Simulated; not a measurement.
CH₈OSSi₂, SMILES `C[SiH](S)O[SiH3]`, relaxed with RKS PBE0-D4/def2-TZVP in the Gaussian-basis code of the program from a PBE-D4/def2-SVP geometry. The force threshold is 0.005 eV/Å; the program also tests the step.

The species carries charge 0 and has multiplicity 1.

Start:

```xyz
13

C     0.802    0.314    1.766
Si   -0.685   -0.002    0.669
S    -1.771   -1.633    1.565
O    -0.205   -0.432   -0.879
Si    0.551    0.118   -2.264
H     1.428    1.128    1.347
H     0.488    0.608    2.787
H     1.430   -0.598    1.841
H    -1.571    1.209    0.551
H    -2.809   -1.552    0.687
H     0.560   -0.996   -3.269
H    -0.184    1.302   -2.837
H     1.968    0.533   -1.965
```

```tsv
step	energy (eV)	largest force (eV/Å)	largest move (Å)
1	-29796.9527	0.661	0.000
2	-29797.0240	0.423	0.040
3	-29797.0406	0.057	0.027
4 (rejected)	-29797.0406	0.073	0.040
5	-29797.0421	0.026	0.020
6	-29797.0430	0.035	0.031
7	-29797.0438	0.019	0.037
8	-29797.0441	0.016	0.027
9	-29797.0442	0.010	0.013
10	-29797.0442	0.007	0.009
11	-29797.0442	0.006	0.006
15	-29797.0443	0.010	0.005
19	-29797.0455	0.061	0.026
23	-29797.0470	0.077	0.098
27	-29797.0507	0.066	0.063
31	-29797.0551	0.210	0.072
35	-29797.0651	0.139	0.102
39 (rejected)	-29797.0714	0.222	0.116
43	-29797.0784	0.138	0.062
47	-29797.0849	0.176	0.137
51	-29797.0902	0.019	0.029
55	-29797.0924	0.032	0.031
59	-29797.0935	0.014	0.023
63	-29797.0949	0.009	0.031
67	-29797.0959	0.018	0.036
71	-29797.0961	0.011	0.013
74	-29797.0961	0.004	0.003
```

End:

```xyz
13

C     0.826    0.043    1.922
Si   -0.504    0.454    0.699
S    -1.835   -1.223    0.666
O     0.132    0.729   -0.784
Si    0.447   -0.068   -2.183
H     1.575    0.838    1.943
H     0.410   -0.065    2.926
H     1.327   -0.890    1.654
H    -1.258    1.676    1.067
H    -2.768   -0.604   -0.075
H     1.222   -1.308   -1.919
H    -0.819   -0.423   -2.874
H     1.244    0.841   -3.043
```

Run time 6.5 min (4 threads of an Arm Neoverse V1 on a shared host); peak host memory 0.7 GiB.
